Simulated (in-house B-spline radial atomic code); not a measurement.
Ionising Th⁴¹⁺ with different functionals

Computed with a radial B-spline atomic code at the basis-set limit: scalar-relativistic (spin-free X2C) Hamiltonian, Fermi nucleus of rms radius 5.7848 fm, spin-polarised at highest spin, spherical fractional occupations for the functionals. The ionisation energy is the difference of two self-consistent energies, [Kr] 4d10 4f3 → [Kr] 4d10 4f2, without Breit or QED terms; ε is the level of the shell that loses the electron (its least bound occupied spin orbital). There is no spin-orbit coupling in this Hamiltonian.

Hybrids are left out here: with spherical fractional occupations of an open shell their exact exchange keeps a self-interaction that integer-occupation calculations don't have.

```csv
method,rung,ΔSCF (eV),-ε(4f) (eV)
RPBE,GGA,1890.36,1854.93
AM05,GGA,1890.55,1855.08
BLYP,GGA,1890.07,1854.63
r2SCAN,meta-GGA,1889.93,1854.88
```

**Question.** How do they compare with the NIST value?

**Answer.** NIST lists 1910 eV ± 100 (tabulated theory, ground level to ground level). Errors run from -20.07 to -19.45 eV; all lie within about twice that uncertainty, so the table can't rank the methods.

Time and hardware: 4 timed runs behind this took 0.16 to 0.27 s of wall time each, on one thread (processor not recorded).
